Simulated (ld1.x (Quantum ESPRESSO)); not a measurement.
fermium: one change to a TM potential, before and after

ld1.x (Quantum ESPRESSO) 7.5 input, shortened:

```
&input
   title='Fm', zed=100., rel=1, dft='PZ', iswitch=3,
   config='[Rn] 5f12 6d0 7s2 7p0'
 /
 &inputp
   pseudotype=2, tm=.true., lloc=2,
   nlcc=.true., new_core_ps=.true.
 /
4
7S  1  0   2.00   0.00  2.30  2.30  0.0
6P  2  1   6.00   0.00  1.65  1.65  0.0
5F  4  3  12.00   0.00  1.40  1.40  0.0
6D  3  2   0.00   0.00  0.70  0.70  0.0
 &test
   configts(1)='5f12 6p6 6d0 7s2 7p0'
 /
```

All-electron outer shells of the reference configuration (LDA (PZ), scalar-relativistic, ld1.x):

```json
{"shell": "5d", "level (eV)": "-136.50", "outermost node (bohr)": "0.37", "outermost maximum (bohr)": "0.68"}
{"shell": "6s", "level (eV)": "-60.35", "outermost node (bohr)": "0.66", "outermost maximum (bohr)": "1.14"}
{"shell": "6p", "level (eV)": "-25.13", "outermost node (bohr)": "0.76", "outermost maximum (bohr)": "1.39"}
{"shell": "5f", "level (eV)": "-5.13", "outermost node (bohr)": "0.37", "outermost maximum (bohr)": "0.82"}
{"shell": "7s", "level (eV)": "-4.26", "outermost node (bohr)": "1.50", "outermost maximum (bohr)": "3.14"}
{"shell": "7p", "level (eV)": "-0.89", "outermost node (bohr)": "1.99", "outermost maximum (bohr)": "4.99"}
{"shell": "6d", "level (eV)": "-0.67", "outermost node (bohr)": "0.91", "outermost maximum (bohr)": "2.42"}
```

Change: wave 7s (bound): rc 2.30 bohr becomes 7s (bound): rc 2.20 bohr.

Cutoffs: the cutoffs (Ry, on a coarse ladder) from which the occupation-weighted sum of valence levels, in a spherical-Bessel basis at the reference potential, stays within 10 and 1 mRy of its value at 400 Ry; they do not see the model core or the augmentation charge, which bear on the density cutoff. Errors are all-electron minus pseudo energies relative to the spin-unpolarised reference configuration.

Question: Predict the effect on cutoff, ghosts and configuration errors.

Answer: The potential gets neither clearly harder nor softer (160 Ry and 230 Ry → 160 Ry and 230 Ry); both files keep a bound ghost (d, p, s); of the 8 tests that both files solve, the error grows in 1 and shrinks in 2 by more than 15 % and 0.3 meV (median size 23.3 → 24.2 meV).

| quantity | base | changed |
| --- | --- | --- |
| cutoff, loose | 160 Ry | 160 Ry |
| cutoff, tight | 230 Ry | 230 Ry |
| loose cutoff by channel (10 mRy a level) | s 10 Ry, p 50 Ry, f 140 Ry | s 12 Ry, p 50 Ry, f 140 Ry |
| bound ghosts | s, d (extra level of the local part), p | s, d (extra level of the local part), p |
| tests counted (converged, no solver errors) | 8 of 9 | 8 of 9 |
| error for 5f12 6p6 6d0 7s1 7p0, meV [ΔE 7.01 eV] | -5.7 | -5.4 |
| error for 5f12 6p6 6d0 7s0 7p0, meV [ΔE 19.91 eV] | -24 | -20 |
| error for 5f11 6p6 6d0 7s0 7p0, meV [ΔE 47.34 eV] | -22 | -70 |
| error for 5f13 6p6 6d0 7s0 7p0, meV [ΔE 6.66 eV] | -170 | -135 |
| error for 5f12 6p6 6d0 7s1 7p1, meV [ΔE 3.54 eV] | -12 | -11 |
| error for 5f12 6p6 6d0 7s0 7p1, meV [ΔE 11.69 eV] | -31 | -29 |
| error for 5f12 6p6 6d0 7s2 7p0 (spin-polarised), meV [ΔE -0.51 eV] | +28 | +28 |
| error for 5f12 6p6 6d0 7s1 7p0 (spin-polarised), meV [ΔE 6.28 eV] | +15 | +15 |

Base: Tests not counted: 5f11 6p6 6d1 7s2 7p0 (solver errors, printed error -3.3 eV). These tests converged, but a pseudo level misses the all-electron one widely, so the file describes the atom poorly there or has found another state: 5f12 6p6 6d0 7s0 7p0: empty 7p by 3.0 eV (a node warning on the way). The 6d radius (0.70 bohr) lies inside the outermost node of the all-electron wave (0.91 bohr), which a nodeless pseudo-wave cannot match soundly. Changed file: Tests not counted: 5f11 6p6 6d1 7s2 7p0 (solver errors, printed error -3.3 eV). These tests converged, but a pseudo level misses the all-electron one widely, so the file describes the atom poorly there or has found another state: 5f12 6p6 6d0 7s0 7p0: empty 7p by 3.0 eV (a node warning on the way). The 6d radius (0.70 bohr) lies inside the outermost node of the all-electron wave (0.91 bohr), which a nodeless pseudo-wave cannot match soundly. A true bound ghost makes a file unfit for plane-wave use even where its test errors are small: the radial tests pick states by their node count and pass the ghost by. Where a test does run into it, the solver fails or the error is huge.

Cost: two timed runs behind this needed 2.9 s of wall time each, on one thread (processor not recorded).
